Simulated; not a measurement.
All-electron atom: neutral americium in [Rn] 5f7 7s2.

All-electron calculation, scalar-relativistic Kohn-Sham, OLYP, spin-polarised, spherical densities, point nucleus; open shells are filled with parallel spins first (spin-orbit coupling, left out, can overturn this in heavy ions). Program: a radial shooting solver on a logarithmic mesh with Libxc functionals.

Energy parts (hartree):
| part | energy |
|---|---|
| total | -30400.3894 |
| kinetic | 36331.4184 |
| electron-nucleus | -77493.1952 |
| Hartree | 11272.2426 |
| exchange-correlation | -510.8551 |

Orbitals (lengths in bohr, moments of r in powers of bohr; r(90%) holds 90 % of the orbital's charge):
orbital  occ.  eigenvalue (hartree)  r(90%)   <1/r>       <r^4>
1s up       1             -4617.456  0.0241   130.7   1.640e-07
1s down     1             -4617.456  0.0241   130.7   1.640e-07
2s up       1             -874.3858  0.0853   30.79  0.00002210
2s down     1             -874.3847  0.0853   30.79  0.00002210
2p up       3             -717.2285  0.0840   25.17  0.00002088
2p down     3             -717.2275  0.0840   25.17  0.00002088
3s up       1             -223.0743   0.207   11.31   0.0007785
3s down     1             -223.0466   0.207   11.31   0.0007783
3p up       3             -179.8209   0.218   9.738   0.0009546
3p down     3             -179.7917   0.218   9.739   0.0009544
3d up       5             -144.3751   0.205   9.003   0.0007395
3d down     5             -144.3521   0.205   9.003   0.0007393
4s up       1             -57.87151   0.434   4.945     0.01546
4s down     1             -57.85242   0.434   4.944     0.01546
4p up       3             -43.76701   0.474   4.306     0.02188
4p down     3             -43.75047   0.474   4.306     0.02186
4d up       5             -30.29415   0.503   3.891     0.02719
4d down     5             -30.27576   0.503   3.891     0.02714
4f up       7             -16.24015   0.515   3.552     0.02966
4f down     7             -16.21211   0.514   3.552     0.02954
5s up       1             -13.01035   0.883   2.252      0.2683
5s down     1             -12.92165   0.880   2.259      0.2653
5p up       3              -8.59115    1.01   1.929      0.4490
5p down     3              -8.47566    1.00   1.938      0.4427
5d up       5              -4.13383    1.20   1.608      0.9022
5d down     5              -3.99080    1.20   1.617      0.8913
6s up       1              -1.92042    1.96  0.9589       6.490
6s down     1              -1.77114    1.99  0.9450       6.903
6p up       3              -0.87656    2.49  0.7499       17.05
6p down     3              -0.76847    2.58  0.7272       19.49
5f up       7              -0.14118    2.15   1.026       12.45
7s up       1              -0.13344    6.12  0.3077       613.9
7s down     1              -0.12103    6.43  0.2902       748.6
6d up       0              -0.04269    6.27  0.3754       789.3
7p up       0              -0.03204    11.1  0.1720        6244
7p down     0              -0.02976    11.4  0.1667        7145
6d down     0              -0.01903    8.99  0.2922        2993

The highest occupied level is 7s down at -3.293 eV. For comparison, the ionisation energy in NIST's Atomic Spectra Database is 5.974 eV (measured). In exact Kohn-Sham theory the highest level is minus the ionisation energy, but local and semilocal functionals leave it too shallow, through self-interaction and a potential that decays too fast; potentials with the right tail come closer. The density falls to 0.001 e/bohr^3 at r = 5.18 bohr. Spin moment in Bohr magnetons: 7.

The calculation behind this took 0.55 s on one thread (processor not recorded).
